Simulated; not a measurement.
A set of 12 reactions (redistribution), with CCSD(T)/CBS values in kJ/mol:

```
                                                                                                                                           reaction     ΔE
                                                                     `C=C=[C]([AlH2])[SiH3]` + `[SiH3]NCS` → `[AlH2][NH]CS` + `C=C=C([SiH3])[SiH3]`  -35.3
                                                                           `FC[NH][AlH][SH]` + `[SiH3][SiH2]Cl` → `[SiH3][AlH][SH]` + `FCN[SiH2]Cl`   24.2
                                                                          `C=NC[O][SbH2]` + `C/C(O)=N\[SiH3]` → `C/C(O)=[N]\[SbH2]` + `C=NCO[SiH3]`  -23.7
                                                                       `C#[C][GeH2][GaH][NH2]` + `O[SiH3]` → `C#[C][GeH2][OH]` + `[NH2][GaH][SiH3]`   85.0
                                                                                      `N=CB[SiH3]` + `C[B](F)[GeH3]` → `CB(F)BC=N` + `[SiH3][GeH3]`  -27.3
`C[CH](C)[Sn][OH]` + `[OH][Al-]1([OH])[O]C(C(F)(F)F)=CC(C(F)(F)F)=[O+]1` → `[OH][Sn-]1[O]C(C(F)(F)F)=CC(C(F)(F)F)=[O+]1` + `C[CH](C)[Al]([OH])[OH]`   69.1
                                                                                 `N=COBN` + `N[CH]([AlH2])[SiH3]` → `NBC(N)[SiH3]` + `N=C[O][AlH2]`  -28.8
                                                                                    `Cl[SiH2]Cl` + `N=C([SiH3])CI` → `Cl[SiH2]CI` + `N=C([SiH3])Cl`   95.6
                                                                    `BN([SiH3])[SiH2]F` + `[AlH2][SiH3]` → `[BH2][AlH2]` + `F[SiH2]N([SiH3])[SiH3]`  100.5
                                                            `CC[O][Ga]([F])[Cl]` + `CC(C)(C)[O][AlH2]` → `CC(C)(C)[O][Ga]([F])[Cl]` + `CC[O][AlH2]`   -6.2
                                                                               `[F][GeH2][AlH2]` + `CBC(C)F` → `[CH3][GeH2][F]` + `CC(F)[BH][AlH2]`   35.3
                                                                                   `C[NH][GeH2][NH]C` + `NC[SiH3]` → `C[NH][GeH3]` + `CNC(N)[SiH3]`   69.1
```

Computed with an electronic-structure code on PBE0-D4/def2-TZVP structures; ΔE is electronic, products minus reactants. CCSD(T)/CBS is the MP2 limit (def2-TZVPP, def2-QZVPP) plus CCSD(T) − MP2 in def2-TZVPP, frozen cores. This one scheme is used for every species. Double bonds are as drawn, so ΔE can hold a change between cis and trans. Functionals use def2-TZVPP. B3LYP here is the variant with VWN-RPA as its local correlation; programs differ in this. Elements past krypton have def2 core potentials. For Ga, Ge, I, Sb, Sn outer-core shells are correlated without core-valence functions, which leaves a few kJ/mol of doubt a bond. Scalar relativity is left out up to krypton. Each species was taken in one conformer, which may not be the lowest. Close contacts that the SMILES don't draw, and that count in the energies: Al···F 2.07 Å in `CC(F)[BH][AlH2]`.

(1) Give the mean, mean absolute and largest difference (level minus CCSD(T)/CBS, kJ/mol) for: PBE-D4, r2SCAN-D4, B3LYP-D4, B2PLYP, PBE, r2SCAN, PBE0, B3LYP, MP2/def2-TZVPP, SCS-MP2/def2-TZVPP, MP2/def2-QZVPP, SCS-MP2/def2-QZVPP, HF/CBS(def2), CCSD/CBS(def2). (An estimate is asked.)

The largest T1 diagnostic in the set is 0.016, for `[OH][Sn-]1[O]C(C(F)(F)F)=CC(C(F)(F)F)=[O+]1` (customary mark 0.02).

CCSD(T)/CBS is a level of theory with its own doubt, and the functionals carry their triple-zeta basis error, so these figures describe this set and don't rank the functionals.

Answers

(1) Computed: 
```
             level  mean  mean absolute  largest
            PBE-D4  -1.5            7.3     14.4
         r2SCAN-D4  -0.7            3.5     -8.2
          B3LYP-D4   0.4            3.0     10.4
            B2PLYP   0.4            2.0      7.2
               PBE  -1.2            7.8     17.5
            r2SCAN  -0.6            3.7     -8.7
              PBE0   0.8            5.2     12.3
             B3LYP   0.7            3.8     14.2
    MP2/def2-TZVPP   0.7            2.4      6.9
SCS-MP2/def2-TZVPP   0.4            2.4      6.8
    MP2/def2-QZVPP   0.6            2.0      4.8
SCS-MP2/def2-QZVPP   0.3            2.1      4.6
      HF/CBS(def2)   3.3            6.9     15.9
    CCSD/CBS(def2)   0.8            1.6      3.8
```

Wall times of runs on species here (5 to 19 atoms): PBE-D4/def2-TZVPP single point (48 runs), 0.7 to 16 s each on 2 to 11 threads, plus one NVIDIA H100 GPU for 8 of the runs; B3LYP-D4/def2-TZVPP single point (48 runs), 1 to 15 s each on 2 to 11 threads, plus one NVIDIA H100 GPU for 8 of the runs; r2SCAN-D4/def2-TZVPP single point (48 runs), 1.1 to 17 s each on 2 to 11 threads, plus one NVIDIA H100 GPU for 8 of the runs; PBE0-D4/def2-TZVP relaxation (48 runs), 3.3 s to 2.8 min each on 2 to 11 threads, plus one NVIDIA H100 GPU for 8 of the runs; CCSD(T)/def2-TZVPP single point (48 runs), 2.7 s to 17 min each on 2 to 11 threads, plus one NVIDIA H100 GPU for 8 of the runs; CCSD(T)/def2-QZVPP single point (2 runs), 3.9 s to 3.7 min each on 2 threads, plus one NVIDIA H100 GPU for one of the runs. They ran on various AMD EPYC, Arm Neoverse and Intel Xeon processors (where recorded). Some hosts and some GPUs were shared, and the program was a development build.
